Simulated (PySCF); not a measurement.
Input for PySCF:
```python
from pyscf import gto, scf, dft

mol = gto.Mole()
mol.atom = '''
    C     1.482554    0.659323   -0.016558
    C    -0.031544    0.783952    0.002485
    S    -0.844717   -0.823715    0.008237
    H    -0.371046    1.312006    0.895435
    H    -0.392973    1.316748   -0.878969
    H     1.933955    1.649482   -0.019490
    H     1.830643    0.118414    0.860426
    H     1.808830    0.123132   -0.904755
'''
mol.basis = '3-21g'
mol.charge = 0
mol.spin = 1
mol.verbose = 4
mol.build()

mf = dft.UKS(mol)
mf.xc = 'm062x'
mf.kernel()
mf.analyze()
```

Q: What does this run give for the dipole moment, number of basis functions, nuclear repulsion energy, <S^2>, HOMO energy?

A: 
The dipole moment is 1.93 D. The number of basis functions comes out as 41 and the nuclear repulsion energy is 98.6266 Eh. The <S^2> is 0.751 and the HOMO energy is -7.55 eV.

These values belong to the state on which the SCF converged, which isn't shown to be the lowest.
